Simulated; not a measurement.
The numbers below are computed, except where a source is named.
Species: neutral bismuth. Configuration: [Hg] 6p3. Code: a radial shooting solver on a logarithmic mesh with Libxc functionals. Model: Dirac Kohn-Sham, PBE, spin-unpolarised, spherical densities, point nucleus; open shells are shared between the two j in proportion to 2j + 1.

X-ray form factor f0, the Fourier transform of the density (f0(0) = 83):

sin(theta)/lambda (1/angstrom),f0 (electrons)
0.05,81.673
0.1,78.389
0.15,74.330
0.2,70.185
0.25,66.192
0.3,62.411
0.4,55.550
0.5,49.661
0.6,44.692
0.8,36.857
1,30.787
1.25,24.815
1.5,20.454
2,15.525

Run time: the calculation behind this took 0.15 s of wall time on one thread (processor not recorded).
